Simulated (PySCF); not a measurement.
Work out the structure from these simulated measurements.

Formula: C2H8OSi.

* Rotational structure: rotational constants A, B, C: 25.091, 2.560, 2.463 GHz [PBE0-D3(BJ)/def2-SVP]
* Triplet: lowest triplet excitation (Tamm–Dancoff): 6.95 eV [TDA wB97X-D/def2-SVPD]
* 13C NMR: chemical shifts (computed TMS as zero) by class: 65.2 (1 C), 20.8 (1 C) ppm [GIAO B3LYP/pcSseg-1]
* UV, strongest line: among the 10 lowest singlet transitions: S9 at 9.24 eV (134 nm, f = 0.191) [TDDFT wB97X-D/def2-SVPD]
* XPS: Si2p3/2 107.4, C1s 290.7, C1s 292.4, O1s 538.0, Si1s 1847.3 eV [ΔSCF SCAN, pcX-2 on the ionised atom, pcseg-1 elsewhere, spin-free X2C, 2p3/2 from a spin–orbit splitting computed afterwards within the 2p shell]
* NMR, other nuclei: isotropic shieldings of nuclei other than C and H, by class: 303 (1 O), 376 (1 Si) ppm [GIAO B3LYP/pcSseg-1]
* Polarisability: 57.8 au [wB97X-D/def2-SVPD]
* UV, first state: lowest singlet excitation: 7.19 eV (172 nm, f = 0.001) [TDDFT wB97X-D/def2-SVPD]

The electronic properties come from PySCF, for the isolated species, density fitting. Levels stand in brackets. Isolated species at its PBE0-D3(BJ)/def2-SVP geometry (one conformer only). NMR values are class means; diastereotopic atoms form classes of their own.

Task: Give a SMILES that accounts for the data.

Result: 2 carbons fall into 2 classes; from least to most shielded: carbon bonded to C, O and 2 H (65.2 ppm), carbon bonded to C and 3 H (20.8 ppm). The other shieldings belong to: 303 ppm, oxygen bonded to C and Si; 376 ppm, silicon bonded to O and 3 H. The core levels belong to: Si2p3/2 107.4 eV, silicon bonded to O and 3 H; C1s 290.7 eV, carbon bonded to C and 3 H; C1s 292.4 eV, carbon bonded to C, O and 2 H; O1s 538.0 eV, oxygen bonded to C and Si; Si1s 1847.3 eV, silicon bonded to O and 3 H. By its constants the optimised geometry is an asymmetric top. Structure: Si(OEt)H3 (`[H][Si]([H])([H])OCC`). Computed isomers that give other values at the same levels: `CO[SiH2]C` (core binding energies: Si2p3/2 107.0, C1s 290.3, C1s 292.4, O1s 537.9, Si1s 1846.9 eV); `C[SiH](C)O` (core binding energies: Si2p3/2 106.8, C1s 290.1 (×2), O1s 538.2, Si1s 1846.7 eV); `OCC[SiH3]` (core binding energies: Si2p3/2 106.6, C1s 290.4, C1s 292.3, O1s 538.8, Si1s 1846.3 eV). The assignments are read from this structure; whether some other isomer fits the data as well wasn't checked.

Run times: 7 timed runs behind this (inputs of 12 atoms) needed 6.8 to 30 s of wall time each (median 22 s), on one thread of Arm Neoverse V1 (where recorded). For example: B3LYP/pcSseg-1 NMR shielding, 6.8 s; TDDFT wB97X-D/def2-SVPD, 20 s; PBE0-D3(BJ)/def2-SVP geometry optimisation, 22 s. Each time covers all that its run computed. Some hosts were shared, so the times are rough.
